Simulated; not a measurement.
Consider the ligand exchange at a B–C bond: `CB(Cl)[C](=N)[AlH2]` + `[SiH3]N[SiH3]` → `CB(Cl)N([SiH3])[SiH3]` + `N=[CH][AlH2]`.

Isolated molecules relaxed with PBE0-D4/def2-TZVP; ΔE leaves out vibrations. CCSD(T)/CBS is the MP2 limit (def2-TZVPP, def2-QZVPP) plus CCSD(T) − MP2 in def2-TZVPP, frozen cores. This one scheme is used for every species. Functionals use def2-TZVPP. One conformer a species, not always the lowest. Close contacts that the SMILES don't draw, and that count in the energies: Al···Cl 2.61 Å in `CB(Cl)[C](=N)[AlH2]`.

(1) Is it downhill or uphill in electronic energy at CCSD(T)/CBS, and by how much? (Best estimate.)

(2) What do these levels give: PBE0-D4, ωB97X-V, r2SCAN, MP2/def2-TZVPP, HF/def2-QZVPP, MP2/CBS(def2)? (Estimate.)

Largest T1 diagnostic among the species: 0.012.

Results:

(1) Computed: Downhill: ΔE = -93.2 kJ/mol.

(2) Computed: PBE0-D4 -86.6, ωB97X-V -90.3, r2SCAN -82.9, MP2/def2-TZVPP -96.8, HF/def2-QZVPP -93.5, MP2/CBS(def2) -95.7 kJ/mol.

From PBE to PBE0 (25 % exact exchange), in def2-TZVPP and without D4, ΔE moves by −4.3 kJ/mol. The D4 term adds −6.5 kJ/mol with B3LYP and −3.6 kJ/mol with PBE0; it sums over pairs of atoms, weighted by their polarisabilities, and B3LYP, whose exchange is more repulsive, gets the larger term.

B3LYP here is the variant with VWN-RPA as its local correlation; programs differ in this.

Wall-clock times of runs on species here (7 to 15 atoms): PBE0-D4/def2-TZVPP single point (4 runs), 1.4 to 25 s each on 2 to 4 threads, plus one NVIDIA H100 GPU for one of the runs; PBE0-D4/def2-TZVP vibrational analysis (3 runs), 42 s to 5.3 min each on 2 to 3 threads, plus one NVIDIA H100 GPU for one of the runs. The processor was Arm Neoverse V2 (where recorded). Some hosts and some GPUs were shared, so the times are rough. The program was a development build.
